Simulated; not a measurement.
Start from `FCC#C[SiH3]` and change one element to get `[SiH3]C#CCBr`.

PBE0-D4/def2-TZVP geometries, multiplicity 1.

Scalar relativity is left out up to krypton. Spin–orbit coupling is left out; it splits and shifts lone-pair levels of the heavy atoms by tenths of an eV.

| property | `FCC#C[SiH3]` |
| --- | --- |
| HOMO energy (ωB97M-V/def2-TZVPP) / eV | -10.32 |
| LUMO energy (B3LYP/def2-TZVPP) / eV | -0.83 |
| HOMO–LUMO gap (ωB97M-V/def2-TZVPP) / eV | 11.73 |
| HOMO–LUMO gap (B3LYP/def2-TZVPP) / eV | 7.04 |
| size of the dipole moment (ωB97M-V/def2-TZVPP) / D | 1.59 |
| LUMO energy (PBE0/def2-TZVPP) / eV | -0.62 |

Give the same properties after the change, and the shifts. (An estimate is asked.)

The calculation gave: 
```json
{"property": "HOMO energy (ωB97M-V/def2-TZVPP) / eV", "`[SiH3]C#CCBr`": "-10.17", "shift": "0.15"}
{"property": "LUMO energy (B3LYP/def2-TZVPP) / eV", "`[SiH3]C#CCBr`": "-1.43", "shift": "-0.60"}
{"property": "HOMO–LUMO gap (ωB97M-V/def2-TZVPP) / eV", "`[SiH3]C#CCBr`": "10.99", "shift": "-0.74"}
{"property": "HOMO–LUMO gap (B3LYP/def2-TZVPP) / eV", "`[SiH3]C#CCBr`": "6.31", "shift": "-0.73"}
{"property": "size of the dipole moment (ωB97M-V/def2-TZVPP) / D", "`[SiH3]C#CCBr`": "1.47", "shift": "-0.12"}
{"property": "LUMO energy (PBE0/def2-TZVPP) / eV", "`[SiH3]C#CCBr`": "-1.22", "shift": "-0.60"}
```

With PBE0 the HOMO rises by 0.10 eV and the LUMO falls by 0.60 eV, so the gap narrows by about 0.70 eV. PBE moves the HOMO by 0.11 eV and ωB97M-V by 0.15 eV. Dipoles are sizes alone; their direction can turn.

Positive LUMOs are unbound, so they and the gaps depend on the basis.

B3LYP here is the variant with VWN-RPA as its local correlation; programs differ in this.

Wall-clock times of runs on species here (10 atoms): PBE0-D4/def2-TZVPP single point (2 runs), 1.3 to 4.1 s each; B97M-V/def2-TZVPP single point, 4.1 s; wB97M-V/def2-TZVPP single point (2 runs), 4.9 to 15 s each; PBE0-D4/def2-TZVP relaxation (2 runs), 12 to 34 s each; PBE0-D4/def2-TZVP vibrational analysis, 72 s. They ran on 4 threads of Arm Neoverse V1 or Intel Xeon Platinum 8559C. The hosts were shared, and the program was a development build.
